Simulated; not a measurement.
Consider the ligand exchange at a B–C bond: `CBC(C)Cl` + PH₃ → `CBP` + `CCCl`.

Computed with an electronic-structure code on PBE0-D4/def2-TZVP structures; ΔE is electronic, products minus reactants. CCSD(T)/CBS is the MP2 limit (def2-TZVPP, def2-QZVPP) plus CCSD(T) − MP2 in def2-TZVPP, frozen cores. This one scheme is used for every species. Functionals use def2-TZVPP. One conformer a species, not always the lowest. Close contacts that the SMILES don't draw, and that count in the energies: Cl···B 2.30 Å in `CBC(C)Cl`.

```csv
level,ΔE (kJ/mol)
r2SCAN-D4,-20.5
r2SCAN,-21.8
PBE0,-25.2
MP2/def2-QZVPP,-16.1
```

(1) What does CCSD(T)/CBS give? (An estimate is asked.)

Largest T1 diagnostic among the species: 0.015.

Results:

(1) Computed: -18.8 kJ/mol. The listed levels differ from it by -1.7, -3.0, -6.4, 2.7 kJ/mol.

In def2-TZVPP, CCSD(T) changes the Hartree–Fock value by +16.6 kJ/mol (the triples alone add +2.7 kJ/mol) and MP2 changes it by +18.0 kJ/mol. The D4 term adds +6.5 kJ/mol with B3LYP and +3.7 kJ/mol with PBE0; it sums over pairs of atoms, weighted by their polarisabilities, and B3LYP, whose exchange is more repulsive, gets the larger term.

B3LYP here is the variant with VWN-RPA as its local correlation; programs differ in this.

CCSD(T)/CBS has its own doubt, a few kJ/mol and more with outer-core shells, so smaller differences from it don't rank the levels.

Wall-clock times of runs on species here (4 to 13 atoms): PBE0-D4/def2-TZVPP single point (4 runs), 0.65 to 5.5 s each on 2 to 4 threads; PBE0-D4/def2-TZVP vibrational analysis (3 runs), 8.5 to 66 s each on 2 threads. They ran on various Arm Neoverse and Intel Xeon processors (where recorded). Some hosts were shared, and the program was a development build.
